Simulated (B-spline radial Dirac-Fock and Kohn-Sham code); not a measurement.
**Compton profile of Th³⁶⁺**

System: the Th³⁶⁺ ion, configuration [Kr] 4d10 4f8.

Input file task.json (cfg lists n, l and occupation; rrms is the nuclear radius in fm):

```json
{"items": [{
  "Z": 90,
  "q": 36,
  "cfg": [[1, 0, 2], [2, 0, 2], [2, 1, 6], [3, 0, 2], [3, 1, 6], [3, 2, 10], [4, 0, 2], [4, 1, 6], [4, 2, 10], [4, 3, 8]],
  "A": 232,
  "rrms": 5.7848,
  "do": ["scatter"],
  "s": [0.0, 0.07, 0.09, 0.1, 0.13, 0.15, 0.18, 0.22, 0.26, 0.32, 0.38, 0.46, 0.56, 0.67, 0.81, 0.98, 1.18, 1.42, 1.72, 2.07, 2.49, 3.01, 3.63],
  "pz": [0, 0.1, 0.15, 0.21, 0.31, 0.45, 0.65, 0.95, 1.4, 2.0, 2.9, 4.3, 6.2, 9.1, 13.0, 19.0, 28.0, 41.0, 59.0, 86.0, 130.0],
  "hv_scatter": [2000, 5000, 8047.8, 10000, 17479.3, 20000, 30000, 50000]
}]}
```

Command: `python xray_run.py task.json out`

Method: the impulse approximation on Dirac-Fock densities. Computed with an atomic code on a B-spline grid. pz is in atomic units of momentum; subshell profiles are per electron, for a selection of subshells; open shells are spread over both j values by their weights.

```tsv
pz	J total	J 3s1/2	J 4p1/2	J 4f5/2	J 4f7/2
0	2.365	0.0600	0.0716	0.0437	0.0442
0.65	2.357	0.0595	0.0716	0.0437	0.0442
0.95	2.348	0.0590	0.0715	0.0437	0.0442
1.4	2.328	0.0579	0.0712	0.0437	0.0442
2	2.289	0.0559	0.0703	0.0437	0.0442
2.9	2.200	0.0517	0.0666	0.0437	0.0442
4.3	1.992	0.0434	0.0544	0.0433	0.0437
6.2	1.613	0.0309	0.0314	0.0404	0.0407
9.1	1.057	0.0153	0.00918	0.0290	0.0289
13	0.6199	0.00604	0.00549	0.0129	0.0126
19	0.3199	0.00464	0.00306	0.00274	0.00261
28	0.1390	0.00272	0.000442	0.000268	0.000245
41	0.05291	0.000437	0.000307	1.45e-05	1.25e-05
59	0.01940	0.000146	0.000147	< 1e-6	< 1e-6
86	0.006710	0.000111	3.46e-05	< 1e-6	< 1e-6
130	0.001916	3.89e-05	5.12e-06	< 1e-6	< 1e-6
```

J(0) = 2.365. The 4d5/2 subshell gives the largest part, 15 %.

Mean momentum ⟨p⟩ by subshell (a.u.): 1s1/2 107, 2s1/2 38.0, 2p1/2 49.4, 2p3/2 40.3, 3s1/2 19.0, 3p1/2 22.6, 3p3/2 19.9, 3d3/2 23.9, 3d5/2 23.0, 4s1/2 10.5, 4p1/2 11.9, 4p3/2 10.9, 4d3/2 12.2, 4d5/2 11.9, 4f5/2 13.2, 4f7/2 13.1.
